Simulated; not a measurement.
`CC(Cl)[CH2][AlH2]` + H₂ → `[CH3][AlH2]` + `CCCl`  (hydrogenolysis of a C–C bond)

Program: an electronic-structure code. Geometries: PBE0-D4/def2-TZVP. ΔE: electronic, gas phase. CCSD(T)/CBS adds triple-zeta CCSD(T) − MP2 to the extrapolated MP2 energy (def2 sets, frozen cores). This one scheme is used for every species. Functionals use def2-TZVPP. One conformer a species, not always the lowest.

`CC(Cl)[CH2][AlH2]`:

```xyz
13

C    -0.038    1.403   -0.708
C     0.108   -0.080   -0.969
Cl    1.278   -0.302   -2.344
C     0.554   -0.860    0.241
Al   -0.696   -0.859    1.759
H    -0.818    1.572    0.043
H     0.901    1.821   -0.338
H    -0.321    1.940   -1.613
H    -0.826   -0.481   -1.367
H     0.725   -1.910   -0.027
H     1.527   -0.490    0.587
H    -0.204   -1.408    3.164
H    -2.189   -0.347    1.574
```

H₂:

Cartesian coordinates in Å:
```
H -0.219 0.258 -0.157
H 0.219 -0.258 0.157
```

`[CH3][AlH2]`:

Cartesian coordinates in Å:
```
C -0.774 0.030 -0.448
Al 0.915 -0.066 0.521
H -1.538 -0.630 -0.028
H -1.173 1.050 -0.389
H -0.661 -0.201 -1.510
H 0.943 -0.438 2.067
H 2.289 0.257 -0.213
```

`CCCl`:

Cartesian coordinates in Å:
```
C -0.634 -0.472 0.109
C 0.576 0.426 0.060
Cl 1.043 0.802 -1.624
H -0.893 -0.682 1.151
H -0.438 -1.420 -0.395
H -1.492 0.001 -0.370
H 1.446 -0.039 0.522
H 0.391 1.383 0.547
```

CCSD(T)/CBS gives -56.7 kJ/mol.

(1) Another level gave -64.7 kJ/mol. Which?
A. PBE0/def2-TZVPP
B. BHLYP/def2-TZVPP
C. CAM-B3LYP-D4/def2-TZVPP
D. ωB97M-V/def2-TZVPP

Largest T1 diagnostic among the species: 0.009.

Results:

(1) C. CAM-B3LYP-D4 -64.7, ωB97M-V -59.7, PBE0 -68.7, BHLYP -78.9 kJ/mol.

From PBE to PBE0 (25 % exact exchange), in def2-TZVPP and without D4, ΔE moves by −3.4 kJ/mol. Leaving LDA and LC-ωPBE aside and taking each functional with its dispersion term where it has one, the values, not all of them listed here, spread over 19.6 kJ/mol, from B2PLYP to revPBE-D4. LDA lies +16.1 kJ/mol from PBE without D4.

CCSD(T)/CBS has its own doubt, a few kJ/mol and more with outer-core shells, so smaller differences from it don't rank the levels.

Wall times of runs on species here (2 to 13 atoms): revPBE-D4/def2-TZVPP single point (4 runs), 0.1 to 1.7 s each; PBE0-D4/def2-TZVPP single point (4 runs), 0.05 to 2.5 s each; LC-wPBE/def2-TZVPP single point (2 runs), 1.9 to 2.2 s each; B97M-V/def2-TZVPP single point (4 runs), 0.15 to 7.5 s each; PBE0-D4/def2-TZVP relaxation (4 runs), 0.15 to 29 s each; PBE0-D4/def2-TZVP vibrational analysis (4 runs), 0.15 s to 2.4 min each. They ran on 2 to 4 threads of Arm Neoverse V1 or Intel Xeon Platinum 8581C (where recorded). Some hosts were shared with other jobs. The program was a development build.
